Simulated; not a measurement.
The lawrencium ion Lr2.5+, 100.5 electrons, occupied as [Rn] 5f14 7s(up 0.5, down 0) (fractional occupations, a model configuration). Calculated with a radial shooting solver on a logarithmic mesh with Libxc functionals: scalar-relativistic Kohn-Sham, PBE, spin-polarised, spherical densities, point nucleus.

Unscreened Slater integrals over Kohn-Sham orbitals (eV). They are taken over the spin-up orbitals.

\begin{tabular}{lr}
integral & value \\ \hline
F0(7s,7s) & 8.4328 \\
F0(7s,5f) & 10.641 \\
G3(7s,5f) & 0.59800 \\
F0(7s,6p) & 10.168 \\
G1(7s,6p) & 1.2484 \\
F0(7s,6s) & 10.471 \\
G0(7s,6s) & 0.45547 \\
F0(5f,5f) & 25.189 \\
F2(5f,5f) & 12.470 \\
F4(5f,5f) & 8.1500 \\
F6(5f,5f) & 5.9900 \\
F0(5f,6p) & 18.923 \\
F2(5f,6p) & 7.9765 \\
G2(5f,6p) & 4.8502 \\
G4(5f,6p) & 3.6194 \\
F0(5f,6s) & 22.426 \\
G3(5f,6s) & 6.6888 \\
F0(6p,6p) & 16.427 \\
F2(6p,6p) & 8.9789 \\
F0(6p,6s) & 18.167 \\
G1(6p,6s) & 10.850 \\
F0(6s,6s) & 20.923 \\
\end{tabular}

Timing: the run behind this took 0.43 s of wall time on one thread (processor not recorded).
